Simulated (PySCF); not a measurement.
# Finite-field polarisability of K⁻ (potassium, charge -1)

[Ar] 4s2, closed-shell 1S. All numbers are calculated (PySCF 2.14, the spin-free X2C one-electron Hamiltonian (Gaussian nucleus), in dyall-av3z (25s18p5d2f, 118 functions)). Frozen: [Ar]. Energy changes in a uniform field (μhartree):

```
axis   F (au)        HF       MP2      CCSD   CCSD(T)
   x  0.00028   -98.027   -84.022   -68.817   -68.817
   x  0.00056  -394.099  -341.214  -278.303  -278.303
```

(1) Derive α along x at CCSD(T) from the two fields.

(2) And the mean polarisability at each level?

The polarisability of an anion needs two sets of diffuse s and p functions; this basis lacks them, so these values show the method and not the converged property.

Results:

(1) With ΔE = −αF²/2 − γF⁴/24, α = −(16 ΔE(F) − ΔE(2F))/(6F²) = 1749 bohr³.

(2) HF 2496, MP2 2133, CCSD 1749, CCSD(T) 1749 bohr³.
